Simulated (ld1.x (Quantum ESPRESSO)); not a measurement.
Configuration tests for cobalt (PAW)

ld1.x (Quantum ESPRESSO) 7.5 input, shortened:

```
&input
   title='Co', zed=27., rel=1, dft='PBE', iswitch=3,
   config='[Ar] 3d7 4s1 4p0'
 /
 &inputp
   pseudotype=3, lpaw=.true., tm=.true., lloc=-1, rcloc=2.45,
   nlcc=.true., new_core_ps=.true., rcore=0.75,
   which_augfun='PSQ', rmatch_augfun_nc=.true.
 /
6
4S  1  0   1.00   0.00  1.95  2.60  0.0
4S  1  0   0.00  -0.40  1.95  2.60  0.0
4P  2  1   0.00   0.00  2.50  2.75  0.0
4P  2  1   0.00   0.05  2.50  2.75  0.0
3D  3  2   7.00   0.00  0.70  0.80  0.0
3D  3  2   0.00  -0.80  0.70  0.80  0.0
 &test
   configts(1)='3d7 4s1 4p0'
 /
```

Energies are relative to the spin-unpolarised reference configuration 3d7 4s1 4p0; without spin polarisation the order of configurations can differ from experiment.

| valence configuration | charge | ΔE all-electron (eV) | error AE − PS (meV) |
| --- | --- | --- | --- |
| 3d7 4s2 4p0 | 0 | -9.030 | -0.5 |
| 3d7 4s0 4p0 | +2 | 16.786 | -4.6 |
| 3d6 4s0 4p0 | +3 | 52.656 | -273 |
| 3d6 4s2 4p1 | 0 | 0.630 | -146 |
| 3d7 4s1.5 4p0 | +0.5 | -5.428 | +0.1 |
| 3d8 4s1 4p0 | 0 | -10.233 | -56 |
| 3d5 4s0 4p0 | +4 | 108.007 | -1533 |

Time and hardware: the run behind this took 1.4 s of wall time on one thread (processor not recorded).
